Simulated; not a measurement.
Bk V, configuration [Rn] 5f7.

Calculated with a radial shooting solver on a logarithmic mesh with Libxc functionals: scalar-relativistic Kohn-Sham, PBE, spin-polarised, spherical densities, finite nucleus; open shells are filled with parallel spins first (spin-orbit coupling, left out, can overturn this in heavy ions); Fermi nuclear charge, rms radius 5.82 fm (estimated from 0.836 A^(1/3) + 0.57 fm).

Energy parts (eV):
part                       energy
total                  -871998.62
kinetic                1048687.07
electron-nucleus      -2224478.22
Hartree                 317901.96
exchange-correlation    -14109.43

Orbitals (lengths in bohr, moments of r in powers of bohr; r(90%) holds 90 % of the orbital's charge):
orbital  occ.  eigenvalue (eV)  r(90%)
1s up       1        -132104.2  0.0235
1s down     1        -132104.2  0.0235
2s up       1        -25253.45  0.0828
2s down     1        -25253.42  0.0828
2p up       3        -20587.02  0.0819
2p down     3        -20586.99  0.0819
3s up       1        -6518.804   0.201
3s down     1        -6517.857   0.201
3p up       3        -5239.072   0.212
3p down     3        -5238.071   0.212
3d up       5        -4215.265   0.200
3d down     5        -4214.479   0.200
4s up       1        -1745.493   0.420
4s down     1        -1744.895   0.420
4p up       3        -1328.126   0.460
4p down     3        -1327.633   0.460
4d up       5        -938.5708   0.487
4d down     5        -938.0190   0.487
4f up       7        -537.3647   0.495
4f down     7        -536.4670   0.494
5s up       1        -432.7046   0.848
5s down     1        -429.7546   0.845
5p up       3        -300.5634   0.965
5p down     3        -296.7485   0.961
5d up       5        -169.4504    1.14
5d down     5        -164.9337    1.14
5f up       7         -49.3334    1.72
5f down     0         -44.8550    1.78
6s up       1         -98.9210    1.82
6s down     1         -94.8940    1.85
6p up       3         -65.5585    2.23
6p down     3         -62.6439    2.28

The highest occupied level is 5f up at -49.333 eV. The density falls to 0.001 e/bohr^3 at r = 3.25 bohr.

Cost: the run behind this took 0.35 s on one thread (processor not recorded).
